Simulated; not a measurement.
`BC[SiH](C)F` + `BBO` → `BBO[SiH](C)F` + `BC`  (ligand exchange at the Si–C bond)

Computed with an electronic-structure code on PBE0-D4/def2-TZVP structures; ΔE is electronic, products minus reactants. CBS: MP2 limit from def2 TZ/QZ plus the TZ coupled-cluster correction, frozen cores. This one scheme is used for every species. Functionals use def2-TZVPP. B3LYP here is the variant with VWN-RPA as its local correlation; programs differ in this. Each species was taken in one conformer, which may not be the lowest.

| level | ΔE (kcal/mol) | difference from CCSD(T)/CBS |
| --- | --- | --- |
| PBE-D4 | -17.4 | 3.6 |
| r2SCAN-D4 | -20.4 | 0.6 |
| PBE0-D4 | -18.8 | 2.2 |
| B3LYP-D4 | -21.5 | -0.5 |
| ωB97X-V | -20.8 | 0.2 |
| ωB97M-V | -20.5 | 0.5 |
| B2PLYP | -22.1 | -1.1 |
| PBE | -17.8 | 3.2 |
| r2SCAN | -20.5 | 0.5 |
| PBE0 | -19.1 | 1.9 |
| B3LYP | -22.2 | -1.2 |
| HF/def2-TZVPP | -26.9 | -5.9 |
| MP2/def2-TZVPP | -20.8 | 0.2 |
| SCS-MP2/def2-TZVPP | -22.0 | -1.0 |
| CCSD/def2-TZVPP | -21.8 | -0.8 |
| CCSD(T)/def2-TZVPP | -20.9 | 0.1 |
| HF/def2-QZVPP | -27.3 | -6.3 |
| MP2/def2-QZVPP | -21.0 | 0.0 |
| SCS-MP2/def2-QZVPP | -22.1 | -1.1 |
| HF/CBS(def2) | -27.3 | -6.3 |
| MP2/CBS(def2) | -20.9 | 0.1 |
| CCSD/CBS(def2) | -21.9 | -0.9 |
| CCSD(T)/CBS | -21.0 | 0 |

Largest T1 diagnostic among the species: 0.013.

From PBE to PBE0 (25 % exact exchange), in def2-TZVPP and without D4, ΔE moves by −1.3 kcal/mol. In def2-TZVPP, CCSD(T) changes the Hartree–Fock value by +6.0 kcal/mol (the triples alone add +0.9 kcal/mol) and MP2 changes it by +6.1 kcal/mol.

CCSD(T)/CBS has its own doubt, a few kJ/mol and more with outer-core shells, so smaller differences from it don't rank the levels.

Wall-clock times of runs on species here (7 to 13 atoms): PBE-D4/def2-TZVPP single point (4 runs), 1.2 to 3.3 s each; B97M-V/def2-TZVPP single point (3 runs), 3.1 to 13 s each; wB97M-V/def2-TZVPP single point (4 runs), 3.8 to 19 s each; CCSD(T)/def2-TZVPP single point (4 runs), 7 s to 18 min each. They ran on 2 to 4 threads of Arm Neoverse V1 or Arm Neoverse V2 (where recorded). Some hosts were shared with other jobs. The program was a development build.
